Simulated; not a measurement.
Results of a calculation; reference values are marked as such.
Species: neutral neptunium. Configuration: [Rn] 5f4 6d1 7s2 (the NIST ground configuration).

Code: a radial shooting solver on a logarithmic mesh with Libxc functionals. Model: Dirac Kohn-Sham, PBE, spin-unpolarised, spherical densities, finite nucleus; open shells fill j = l - 1/2 first; Fermi nuclear charge, rms radius 5.7436 fm.

Energy parts (eV):
part                       energy
total                  -785323.07
kinetic                 965933.01
electron-nucleus      -2030467.27
Hartree                 292493.00
exchange-correlation    -13281.82

Orbitals (lengths in bohr, moments of r in powers of bohr; <r^-3> diverges for s and p1/2; r(max) is where P^2 peaks):
\begin{tabular}{lrrrrrrr}
orbital & occ. & eigenvalue (eV) & <1/r> & <r^4> & <r^-3> & r(max) & small-component weight \\ \hline
1s1/2 & 2 & -118734.5 & 124.8 & 1.853e-07 & - & 0.007972 & 1.30e-01 \\
2s1/2 & 2 & -22268.30 & 31.65 & 0.00002500 & - & 0.04778 & 3.08e-02 \\
2p1/2 & 2 & -21504.27 & 31.64 & 0.00001422 & - & 0.03397 & 3.10e-02 \\
2p3/2 & 4 & -17465.67 & 23.08 & 0.00002735 & 36750 & 0.04303 & 2.61e-02 \\
3s1/2 & 2 & -5641.652 & 11.51 & 0.0008884 & - & 0.1349 & 1.06e-02 \\
3p1/2 & 2 & -5288.675 & 11.42 & 0.0007507 & - & 0.1247 & 1.06e-02 \\
3p3/2 & 4 & -4355.551 & 9.158 & 0.001208 & 9159 & 0.1427 & 9.13e-03 \\
3d3/2 & 4 & -3789.814 & 9.062 & 0.0007627 & 1632 & 0.1097 & 9.02e-03 \\
3d5/2 & 6 & -3601.554 & 8.610 & 0.0008736 & 1248 & 0.1144 & 8.66e-03 \\
4s1/2 & 2 & -1447.058 & 4.934 & 0.01794 & - & 0.3001 & 3.86e-03 \\
4p1/2 & 2 & -1286.416 & 4.827 & 0.01819 & - & 0.2958 & 3.76e-03 \\
4p3/2 & 4 & -1041.820 & 4.049 & 0.02800 & 2430 & 0.3305 & 3.21e-03 \\
4d3/2 & 4 & -784.2731 & 3.870 & 0.02922 & 407.0 & 0.3181 & 3.00e-03 \\
4d5/2 & 6 & -739.4174 & 3.712 & 0.03290 & 302.8 & 0.3281 & 2.86e-03 \\
4f5/2 & 6 & -400.8194 & 3.449 & 0.03449 & 75.20 & 0.2784 & 2.52e-03 \\
4f7/2 & 8 & -389.0207 & 3.389 & 0.03653 & 70.28 & 0.2827 & 2.47e-03 \\
5s1/2 & 2 & -323.1965 & 2.196 & 0.3204 & - & 0.6220 & 1.25e-03 \\
5p1/2 & 2 & -260.1628 & 2.085 & 0.3829 & - & 0.6391 & 1.16e-03 \\
5p3/2 & 4 & -201.5508 & 1.796 & 0.5949 & 580.0 & 0.7110 & 9.66e-04 \\
5d3/2 & 4 & -108.7933 & 1.574 & 1.002 & 80.60 & 0.7665 & 7.71e-04 \\
5d5/2 & 6 & -100.0706 & 1.514 & 1.144 & 59.09 & 0.7900 & 7.28e-04 \\
5f5/2 & 4 & -4.3052 & 0.9659 & 15.51 & 6.452 & 1.012 & 3.24e-04 \\
5f7/2 & 0 & -3.3535 & 0.9360 & 19.50 & 5.813 & 1.033 & 3.06e-04 \\
6s1/2 & 2 & -49.2186 & 0.9252 & 7.769 & - & 1.322 & 3.05e-04 \\
6p1/2 & 2 & -30.9134 & 0.8184 & 12.78 & - & 1.441 & 2.43e-04 \\
6p3/2 & 4 & -21.3929 & 0.6948 & 23.08 & 89.50 & 1.637 & 1.83e-04 \\
6d3/2 & 1 & -2.4705 & 0.4152 & 293.1 & 4.921 & 2.303 & 6.39e-05 \\
6d5/2 & 0 & -1.9687 & 0.3854 & 410.8 & 3.249 & 2.442 & 5.47e-05 \\
7s1/2 & 2 & -4.2310 & 0.3116 & 527.6 & - & 3.441 & 3.63e-05 \\
\end{tabular}

The highest occupied level is 6d3/2 at -2.470 eV. The configuration is held as typed, so some empty levels lie below it. The density falls to 0.001 e/bohr^3 at r = 5.32 bohr. Summed over all electrons, <r^2> = 102.7 bohr^2, which gives a Langevin (diamagnetic) susceptibility term of -81.3 x 10^-6 cm^3/mol. For comparison, the ionisation energy in NIST's Atomic Spectra Database is 6.266 eV (measured). In exact Kohn-Sham theory the highest level is minus the ionisation energy, but local and semilocal functionals leave it too shallow, through self-interaction and a potential that decays too fast; potentials with the right tail come closer. The electron density at the nucleus is 6.755e+06 e/bohr^3.

Beside tabulated values, note that spin-unpolarised runs miss the spin-polarisation part of the exchange energy of open shells.

The calculation behind this took 0.2 s on one thread (processor not recorded).
